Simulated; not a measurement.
# Abstraction of Cl: C2H3ClSn + MgH → C2H3Sn + MgHCl

Species: C2H3ClSn `C#[C][SnH2][Cl]`, singlet; MgH, doublet; C2H3Sn `C#[C][SnH2]`, doublet; MgHCl `[MgH][Cl]`, singlet. A radical takes Cl: the energy is the difference in strength between the Sn–Cl bond broken and the Mg–Cl bond made.

Shapes, held fixed at every level: PBE0-D4/def2-TZVP. Programs: an electronic-structure code. Electronic energies: no zero-point or thermal term.

**Question.** Estimate ΔE of this reaction.

**Answer.** The highest level, CCSD(T)/def2-TZVPP, gives ΔE = -85.6 kJ/mol; the levels span -94.5 to -75.7. The column of differences is taken from that level and isn't an error. No measured value is set beside it here. Open shells run unrestricted unless RO is named. For atoms past krypton def2 sets carry core potentials with scalar relativity. Correlated rows may include outer-core shells of Mg, Sn, which these sets cover unevenly.

```csv
level,kind,ΔE (kJ/mol),less CCSD(T)/def2-TZVPP
HF/def2-SVP,Hartree–Fock,-94.5,-8.9
HF/def2-TZVPP,Hartree–Fock,-83.7,+1.9
SPW92/def2-TZVPP,LDA,-77.1,+8.5
B3LYP-D4/def2-TZVPP,global hybrid,-87.6,-2.0
r2SCAN0-D4/def2-TZVPP,global hybrid,-90.4,-4.8
MP2/def2-TZVPP,perturbation theory,-75.7,+9.9
CCSD(T)/def2-TZVPP,coupled cluster or CI,-85.6,0.0
```

Run times: 23 timed runs behind this (inputs of 2 to 7 atoms) took 0.25 s to 2.2 min of wall time each (median 2.8 s), on 2 threads of AMD EPYC 7R13 (where recorded), plus one NVIDIA H100 GPU for one of the runs. Some hosts and some GPUs were shared with other jobs. The program was a development build.
